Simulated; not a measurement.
Results of a calculation; reference values are marked as such.
Species: Bh. Configuration: [Rn] 5f13.5 6d5.5 7s2 (fractional occupations, a model configuration).

Level of theory: scalar-relativistic Kohn-Sham, PBE, spin-polarised, spherical densities, finite nucleus; open shells are filled with parallel spins first (spin-orbit coupling, left out, can overturn this in heavy ions); Fermi nuclear charge, rms radius 5.97 fm (estimated from 0.836 A^(1/3) + 0.57 fm) (a radial shooting solver on a logarithmic mesh with Libxc functionals).

Energy parts (eV):
| part | energy |
|---|---|
| total | -1128709.30 |
| kinetic | 1439549.51 |
| electron-nucleus | -2959190.06 |
| Hartree | 407940.00 |
| exchange-correlation | -17008.75 |

Orbitals (lengths in bohr, moments of r in powers of bohr; r(90%) holds 90 % of the orbital's charge):
[
 {"orbital": "1s down", "occ.": "1", "eigenvalue (eV)": "-169867.2", "r(90%)": "0.0202", "<r^2>": "0.0001649"},
 {"orbital": "1s up", "occ.": "1", "eigenvalue (eV)": "-169867.2", "r(90%)": "0.0202", "<r^2>": "0.0001649"},
 {"orbital": "2s up", "occ.": "1", "eigenvalue (eV)": "-33820.16", "r(90%)": "0.0707", "<r^2>": "0.002412"},
 {"orbital": "2s down", "occ.": "1", "eigenvalue (eV)": "-33820.05", "r(90%)": "0.0707", "<r^2>": "0.002412"},
 {"orbital": "2p up", "occ.": "3", "eigenvalue (eV)": "-26214.15", "r(90%)": "0.0725", "<r^2>": "0.002397"},
 {"orbital": "2p down", "occ.": "3", "eigenvalue (eV)": "-26214.05", "r(90%)": "0.0725", "<r^2>": "0.002397"},
 {"orbital": "3s up", "occ.": "1", "eigenvalue (eV)": "-8943.608", "r(90%)": "0.172", "<r^2>": "0.01559"},
 {"orbital": "3s down", "occ.": "1", "eigenvalue (eV)": "-8943.467", "r(90%)": "0.172", "<r^2>": "0.01559"},
 {"orbital": "3p up", "occ.": "3", "eigenvalue (eV)": "-6898.909", "r(90%)": "0.187", "<r^2>": "0.01808"},
 {"orbital": "3p down", "occ.": "3", "eigenvalue (eV)": "-6898.756", "r(90%)": "0.187", "<r^2>": "0.01808"},
 {"orbital": "3d up", "occ.": "5", "eigenvalue (eV)": "-5532.069", "r(90%)": "0.177", "<r^2>": "0.01533"},
 {"orbital": "3d down", "occ.": "5", "eigenvalue (eV)": "-5531.904", "r(90%)": "0.177", "<r^2>": "0.01533"},
 {"orbital": "4s up", "occ.": "1", "eigenvalue (eV)": "-2484.052", "r(90%)": "0.356", "<r^2>": "0.06995"},
 {"orbital": "4s down", "occ.": "1", "eigenvalue (eV)": "-2483.901", "r(90%)": "0.356", "<r^2>": "0.06995"},
 {"orbital": "4p up", "occ.": "3", "eigenvalue (eV)": "-1820.881", "r(90%)": "0.397", "<r^2>": "0.08629"},
 {"orbital": "4p down", "occ.": "3", "eigenvalue (eV)": "-1820.751", "r(90%)": "0.397", "<r^2>": "0.08629"},
 {"orbital": "4d up", "occ.": "5", "eigenvalue (eV)": "-1300.069", "r(90%)": "0.419", "<r^2>": "0.09306"},
 {"orbital": "4d down", "occ.": "5", "eigenvalue (eV)": "-1299.916", "r(90%)": "0.419", "<r^2>": "0.09305"},
 {"orbital": "4f up", "occ.": "7", "eigenvalue (eV)": "-798.1001", "r(90%)": "0.415", "<r^2>": "0.08545"},
 {"orbital": "4f down", "occ.": "7", "eigenvalue (eV)": "-797.9130", "r(90%)": "0.415", "<r^2>": "0.08544"},
 {"orbital": "5s up", "occ.": "1", "eigenvalue (eV)": "-611.4433", "r(90%)": "0.698", "<r^2>": "0.2756"},
 {"orbital": "5s down", "occ.": "1", "eigenvalue (eV)": "-610.9445", "r(90%)": "0.698", "<r^2>": "0.2755"},
 {"orbital": "5p up", "occ.": "3", "eigenvalue (eV)": "-394.0180", "r(90%)": "0.806", "<r^2>": "0.3636"},
 {"orbital": "5p down", "occ.": "3", "eigenvalue (eV)": "-393.4822", "r(90%)": "0.806", "<r^2>": "0.3635"},
 {"orbital": "5d up", "occ.": "5", "eigenvalue (eV)": "-208.9006", "r(90%)": "0.936", "<r^2>": "0.4760"},
 {"orbital": "5d down", "occ.": "5", "eigenvalue (eV)": "-208.3431", "r(90%)": "0.935", "<r^2>": "0.4755"},
 {"orbital": "6s up", "occ.": "1", "eigenvalue (eV)": "-99.7341", "r(90%)": "1.48", "<r^2>": "1.230"},
 {"orbital": "6s down", "occ.": "1", "eigenvalue (eV)": "-98.5149", "r(90%)": "1.48", "<r^2>": "1.217"},
 {"orbital": "6p up", "occ.": "3", "eigenvalue (eV)": "-45.6895", "r(90%)": "1.90", "<r^2>": "1.974"},
 {"orbital": "6p down", "occ.": "3", "eigenvalue (eV)": "-43.6685", "r(90%)": "1.89", "<r^2>": "1.945"},
 {"orbital": "5f up", "occ.": "7", "eigenvalue (eV)": "-39.0601", "r(90%)": "1.27", "<r^2>": "0.8038"},
 {"orbital": "5f down", "occ.": "6.5", "eigenvalue (eV)": "-38.2453", "r(90%)": "1.26", "<r^2>": "0.7923"},
 {"orbital": "7s up", "occ.": "1", "eigenvalue (eV)": "-8.0878", "r(90%)": "4.10", "<r^2>": "8.880"},
 {"orbital": "7s down", "occ.": "1", "eigenvalue (eV)": "-6.1663", "r(90%)": "4.41", "<r^2>": "10.04"},
 {"orbital": "6d up", "occ.": "5", "eigenvalue (eV)": "-5.7229", "r(90%)": "3.29", "<r^2>": "5.311"},
 {"orbital": "6d down", "occ.": "0.5", "eigenvalue (eV)": "-3.3023", "r(90%)": "3.59", "<r^2>": "6.140"}
]

The highest occupied level is 6d down at -3.302 eV. Summed over all electrons, <r^2> = 84.11 bohr^2, which gives a Langevin (diamagnetic) susceptibility term of -66.6 x 10^-6 cm^3/mol. The electron density at the nucleus is 2.567e+07 e/bohr^3 (large components only). The spin density at the nucleus is 7.6 e/bohr^3 (1s -0.1, 2s -7.9, 3s -3.9, 4s 10.3, 5s -14.9, 6s -106.3, 7s 130.4). Spin moment in Bohr magnetons: 5.

Timing: the run behind this took 0.38 s on one thread (processor not recorded).
